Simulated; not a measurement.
Consider the ligand exchange at the Si–C bond: `NC(N)([SiH3])S` + `[NH2][AlH2]` → `[AlH2][NH][SiH3]` + `NC(N)S`.

Computed with an electronic-structure code on PBE0-D4/def2-TZVP structures; ΔE is electronic, products minus reactants. CCSD(T)/CBS adds triple-zeta CCSD(T) − MP2 to the extrapolated MP2 energy (def2 sets, frozen cores). This one scheme is used for every species. Functionals use def2-TZVPP. One conformer a species, not always the lowest.

`NC(N)([SiH3])S`:

Z-matrix (Å, degrees):
```
C
N 1 1.428
Si 1 1.903 2 110.7
N 1 1.434 2 109.4 3 120.2
S 1 1.907 2 113.5 3 -119.8
H 2 1.011 1 111.6 3 57.3
H 2 1.016 1 111.2 3 177.1
H 3 1.484 1 108.2 2 174.8
H 3 1.488 1 108.1 2 -66.0
H 3 1.485 1 110.9 2 54.0
H 4 1.012 1 111.6 2 178.5
H 4 1.015 1 111.6 2 57.6
H 5 1.344 1 98.0 2 58.5
```

`[NH2][AlH2]`:

Cartesian coordinates in Å:
```
N 0.549 -0.383 -0.657
Al -0.485 0.338 0.580
H 1.449 -0.800 -0.484
H 0.322 -0.437 -1.637
H 0.037 0.333 2.075
H -1.872 0.949 0.122
```

`[AlH2][NH][SiH3]`:

Cartesian coordinates in Å:
```
Al -0.906 0.833 -1.288
N 0.160 -0.361 -0.504
Si 0.622 -0.493 1.154
H -1.551 1.959 -0.386
H -1.140 0.689 -2.847
H 0.557 -1.069 -1.109
H 0.206 -1.792 1.752
H -0.044 0.613 1.889
H 2.096 -0.378 1.338
```

`NC(N)S`:

```xyz
10

N     0.569   -1.048   -0.084
C    -0.314    0.070   -0.263
N     0.327    1.249   -0.774
S    -1.167    0.673    1.266
H     0.062   -1.903    0.106
H     1.214   -0.885    0.681
H    -1.091   -0.234   -0.967
H     1.004    1.601   -0.107
H     0.817    1.020   -1.630
H    -1.421   -0.544    1.772
```

| level | ΔE (kcal/mol) |
| --- | --- |
| r2SCAN-D4 | -16.7 |
| r2SCAN | -17.0 |
| PBE0 | -17.6 |
| SCS-MP2/def2-QZVPP | -19.1 |

**Question.** What does CCSD(T)/CBS give? (An estimate is asked.)

**Answer.** Computed: -17.8 kcal/mol. The listed levels differ from it by 1.1, 0.8, 0.2, -1.3 kcal/mol.

Largest T1 diagnostic among the species: 0.012.

In def2-TZVPP, CCSD(T) changes the Hartree–Fock value by +5.3 kcal/mol (the triples alone add +1.0 kcal/mol) and MP2 changes it by +5.5 kcal/mol. From PBE to PBE0 (25 % exact exchange), in def2-TZVPP and without D4, ΔE moves by −1.8 kcal/mol.

CCSD(T)/CBS has its own doubt, a few kJ/mol and more with outer-core shells, so smaller differences from it don't rank the levels.

Wall-clock times of runs on species here (6 to 13 atoms): PBE0-D4/def2-TZVPP single point (4 runs), 1.5 to 4.3 s each on 2 to 4 threads; r2SCAN-D4/def2-TZVPP single point (4 runs), 2.6 to 7 s each on 2 to 4 threads; MP2/def2-QZVPP single point (3 runs), 18 to 44 s each on 2 to 4 threads; CCSD(T)/def2-TZVPP single point (4 runs), 8 s to 5.2 min each on 2 to 4 threads; CCSD(T)/def2-QZVPP single point, 77 s on 2 threads; PBE0-D4/def2-TZVP vibrational analysis (3 runs), 46 s to 2.5 min each on 2 threads. The processor was Arm Neoverse V1 (where recorded). Some hosts were shared, and the program was a development build.
